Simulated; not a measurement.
Problem. The mean radii <r> (bohr) of the occupied orbitals of an atom or ion are listed with their occupations. Calculated with a radial shooting solver on a logarithmic mesh with Libxc functionals: scalar-relativistic Kohn-Sham, LDA (Slater exchange, Perdew-Wang correlation), spin-polarised, spherical densities, point nucleus.

orbital  occ.       <r>
1s up       1  0.009361
1s down     1  0.009361
2s up       1   0.03945
2s down     1   0.03945
2p up       3   0.04061
2p down     3   0.04061
3s up       1    0.1035
3s down     1    0.1035
3p up       3    0.1145
3p down     3    0.1145
3d up       5    0.1060
3d down     5    0.1060
4s up       1    0.2210
4s down     1    0.2210
4p up       3    0.2513
4p down     3    0.2513
4d up       5    0.2597
4d down     5    0.2597
4f up       7    0.2459
4f down     7    0.2459
5s up       1    0.4344
5s down     1    0.4344
5p up       3    0.5084
5p down     3    0.5083
5d up       5    0.5722
5d down     5    0.5722
6s up       1    0.8768
6s down     1    0.8768
5f up       7    0.6730
5f down     7    0.6729
6p up       3     1.105
6p down     3     1.105
6d up       5     1.553
6d down     5     1.541
7s up       1     2.160
7s down     1     2.136
7p up       2     3.540

Name the element and its charge. Open shells, if any, are filled with parallel spins first.

Solution. Z = 114, flerovium, charge 0: Fl in [Rn] 5f14 6d10 7s2 7p2. The 1s radius gives Z: for a bare nucleus <r> = (2 gamma + 1)/(2Z) with gamma = sqrt(1 - (Z/c)^2), 0.009254 bohr for Z = 114, and screening makes it slightly larger (0.009361 here). The occupations add up to 114, and the charge is Z minus that.

Run time: the run behind this needed 0.56 s of wall time on one thread (processor not recorded).
